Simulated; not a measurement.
All-electron atom: Ga4+ in [Ne] 3p6 3d9 4s2 (not the ground configuration).

Calculated with a radial shooting solver on a logarithmic mesh with Libxc functionals: Dirac Kohn-Sham, LDA (Slater exchange, VWN5 correlation), spin-unpolarised, spherical densities, finite nucleus; open shells are shared between the two j in proportion to 2j + 1; Fermi nuclear charge, rms radius 3.9973 fm.

Energy parts (Ry):
part                       energy
total                 -3849.50496
kinetic                3923.92640
electron-nucleus      -9140.74376
Hartree                1506.23121
exchange-correlation   -138.91882

Orbitals (lengths in bohr, moments of r in powers of bohr; r(max) is where P^2 peaks; r(90%) holds 90 % of the orbital's charge):
1s1/2: occ. 2; eigenvalue (Ry) -757.2124; r(90%) 0.0870; <r^4> 0.00002610; r(max) 0.03183; <r^2> 0.003186
2s1/2: occ. 2; eigenvalue (Ry) -99.11481; r(90%) 0.337; <r^4> 0.005449; r(max) 0.1827; <r^2> 0.05603
2p1/2: occ. 2; eigenvalue (Ry) -88.62874; r(90%) 0.308; <r^4> 0.003838; r(max) 0.1443; <r^2> 0.04355
2p3/2: occ. 4; eigenvalue (Ry) -86.59481; r(90%) 0.313; <r^4> 0.004082; r(max) 0.1472; <r^2> 0.04505
3s1/2: occ. 0; eigenvalue (Ry) -16.80087; r(90%) 0.948; <r^4> 0.3442; r(max) 0.5595; <r^2> 0.4661
3p1/2: occ. 2; eigenvalue (Ry) -13.35883; r(90%) 0.988; <r^4> 0.4046; r(max) 0.5531; <r^2> 0.4901
3p3/2: occ. 4; eigenvalue (Ry) -13.07035; r(90%) 1.00; <r^4> 0.4276; r(max) 0.5609; <r^2> 0.5040
3d3/2: occ. 3.6; eigenvalue (Ry) -7.19678; r(90%) 1.13; <r^4> 0.7051; r(max) 0.5065; <r^2> 0.5799
3d5/2: occ. 5.4; eigenvalue (Ry) -7.15418; r(90%) 1.13; <r^4> 0.7179; r(max) 0.5089; <r^2> 0.5854
4s1/2: occ. 2; eigenvalue (Ry) -4.27433; r(90%) 2.45; <r^4> 15.34; r(max) 1.530; <r^2> 3.228
4p1/2: occ. 0; eigenvalue (Ry) -3.42227; r(90%) 2.73; <r^4> 23.52; r(max) 1.678; <r^2> 3.965
4p3/2: occ. 0; eigenvalue (Ry) -3.38340; r(90%) 2.76; <r^4> 24.45; r(max) 1.698; <r^2> 4.046
4d3/2: occ. 0; eigenvalue (Ry) -2.14392; r(90%) 3.56; <r^4> 67.02; r(max) 2.148; <r^2> 6.609
4d5/2: occ. 0; eigenvalue (Ry) -2.13929; r(90%) 3.56; <r^4> 67.60; r(max) 2.154; <r^2> 6.639
4f5/2: occ. 0; eigenvalue (Ry) -1.23435; r(90%) 5.05; <r^4> 267.5; r(max) 2.939; <r^2> 13.05
4f7/2: occ. 0; eigenvalue (Ry) -1.23426; r(90%) 5.05; <r^4> 267.6; r(max) 2.940; <r^2> 13.05

The highest occupied level is 4s1/2 at -58.155 eV. The configuration is held as typed, so some empty levels lie below it. The electron density at the nucleus is 2.777e+04 e/bohr^3. The density falls to 0.001 e/bohr^3 at r = 3.05 bohr. Summed over all electrons, <r^2> = 15.09 bohr^2, which gives a Langevin (diamagnetic) susceptibility term of -11.9 x 10^-6 cm^3/mol.

Time and hardware: the run behind this took 0.1 s on one thread (processor not recorded).
